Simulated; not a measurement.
Reactions of `COC(C)=CF`.

Calculated with an electronic-structure code (gas phase, PBE0-D4/def2-TZVP geometries, no zero-point term in ΔE). CCSD(T)/CBS adds triple-zeta CCSD(T) − MP2 to the extrapolated MP2 energy (def2 sets, frozen cores). This one scheme is used for every species. Double bonds are as drawn, so ΔE can hold a change between cis and trans. DFT in def2-TZVPP. One conformer a species, not always the lowest.

```
                                         reaction  ωB97X-V (eV)  HF/CBS(def2) (eV)
      `CO/C(C)=C\F` + HCl → `C/C(Cl)=C/F` + CH₃OH          0.06               0.07
`CO/C(C)=C\F` + `CBC=S` → `CB(C)C=S` + `CO/C=C/F`         -0.35              -0.42
                    `CO/C(C)=C\F` → `C/C=C(\F)OC`         -0.25              -0.28
                      `CO/C(C)=C\F` → `C=COC(C)F`         -0.53              -0.57
            `CO/C(C)=C\F` + H₂ → `C=C(C)OC` + H–F         -1.17              -1.30
```

(1) Give the CCSD(T)/CBS values in the same order. (An estimate is asked.)

Largest T1 diagnostic: 0.019, for `CBC=S`.

Answers

(1) The program gave: 0.01, -0.33, -0.23, -0.55, -1.33 eV.

Wall times of runs on species here: CCSD(T)/def2-TZVPP single point (12 runs), 0.1 s to 7.3 min each. They ran on 2 to 4 threads of various AMD EPYC, Arm Neoverse and Intel Xeon processors (where recorded), plus one NVIDIA H100 GPU for one of the runs. Some shared hosts and GPUs; development build.
